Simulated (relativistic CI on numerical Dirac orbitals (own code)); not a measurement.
## Slater and spin-orbit integrals, Lv¹⁰¹⁺

Method of calculation: Dirac-Coulomb-Breit CI, orbitals from a KLI potential per configuration, a model potential for QED, unscaled Slater integrals (own radial code, finite nucleus).

Slater integrals F^k, G^k are unscaled and averaged over j, outside the closed core [Ne]; ζ comes from projecting the Hamiltonian with its Breit term on Σ l·s of the shell.

- 3s²3p³: F^2(3p,3p) = 913300, ζ(3p) = 1.979e+07 cm⁻¹; <r>(3p) = 0.101, <r^2>(3p) = 0.01207 (bohr units).
- 3s²3p²3d: F^2(3p,3p) = 913220, ζ(3p) = 1.9795e+07, F^2(3p,3d) = 945080, G^1(3p,3d) = 1.0003e+06, G^3(3p,3d) = 663970, ζ(3d) = 2.0412e+06 cm⁻¹; <r>(3p) = 0.101, <r^2>(3p) = 0.01208, <r>(3d) = 0.09434, <r^2>(3d) = 0.01029 (bohr units).
- 3s3p⁴: F^2(3p,3p) = 913230, G^1(3s,3p) = 1.1984e+06, ζ(3p) = 1.9798e+07 cm⁻¹; <r>(3s) = 0.09508, <r^2>(3s) = 0.01051, <r>(3p) = 0.101, <r^2>(3p) = 0.01208 (bohr units).

Averages of the first 10 configurations, taken without configuration mixing, which lowers the lowest level and can move excited configurations by several eV; other configurations of the list can lie among them:

```
Configuration  Parity  States  Average energy above the lowest level (eV)
       3s²3p³     odd      20                                      3674.4
     3s²3p²3d    even     150                                      5702.0
        3s3p⁴    even      30                                      6493.0
     3s²3p3d²     odd     270                                      7745.3
          3p⁵     odd       6                                      9355.1
      3s3p³3d     odd     400                                      8502.2
       3p³3d²     odd     900                                     13352.7
     3s3p²3d²    even    1350                                     10527.2
        3p⁴3d    even     150                                     11346.0
    3s²3p3d4s     odd     120                                     13177.4
```

Timing: the run behind this took 1.1 s on one thread (processor not recorded).
